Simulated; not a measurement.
Neutral einsteinium, 99 electrons, occupied as [Rn] 5f11 7s2.

Method: Dirac Kohn-Sham, LDA (Slater exchange, Perdew-Wang correlation), spin-unpolarised, spherical densities, point nucleus; open shells fill j = l - 1/2 first; computed with a radial shooting solver on a logarithmic mesh with Libxc functionals.

Energy parts (hartree):
part                       energy
total                 -33990.4986
kinetic                43729.9533
electron-nucleus      -89731.2170
Hartree                12544.6393
exchange-correlation    -533.8743

Orbitals (lengths in bohr, moments of r in powers of bohr; r(90%) holds 90 % of the orbital's charge):
orbital  occ.  eigenvalue (hartree)      <r^2>  r(90%)
1s1/2       2             -5103.418  0.0002106  0.0228
2s1/2       2             -980.6575   0.003066  0.0800
2p1/2       2             -947.4918   0.002077  0.0689
2p3/2       4             -743.4628   0.003235  0.0838
3s1/2       2             -253.1183    0.01993   0.195
3p1/2       2             -238.1071    0.01777   0.187
3p3/2       4             -190.1912    0.02381   0.214
3d3/2       4             -167.2427    0.01769   0.191
3d5/2       6             -157.9751    0.01927   0.198
4s1/2       2             -67.07909    0.09105   0.407
4p1/2       2             -60.19174    0.09001   0.408
4p3/2       4             -47.23415     0.1160   0.461
4d3/2       4             -36.53660     0.1132   0.464
4d5/2       6             -34.22743     0.1211   0.479
4f5/2       6             -20.11671     0.1101   0.473
4f7/2       8             -19.47936     0.1138   0.480
5s1/2       2             -15.33658     0.3733   0.815
5p1/2       2             -12.51765     0.3990   0.847
5p3/2       4              -9.17167     0.5156   0.963
5d3/2       4              -5.09643     0.6270    1.08
5d5/2       6              -4.60184     0.6756    1.12
6s1/2       2              -2.13148      1.830    1.82
6p1/2       2              -1.30263      2.312    2.07
6p3/2       4              -0.79518      3.368    2.52
5f5/2       6              -0.19922      1.649    1.86
7s1/2       2              -0.15533      16.82    5.71
5f7/2       5              -0.13393      1.843    1.97

The highest occupied level is 5f7/2 at -3.644 eV. For comparison, the ionisation energy in NIST's Atomic Spectra Database is 6.368 eV (measured). In exact Kohn-Sham theory the highest level is minus the ionisation energy, but local and semilocal functionals leave it too shallow, through self-interaction and a potential that decays too fast; potentials with the right tail come closer.

Beside tabulated values, note that spin-unpolarised runs miss the spin-polarisation part of the exchange energy of open shells.

The run behind this took 0.3 s of wall time on one thread (processor not recorded).
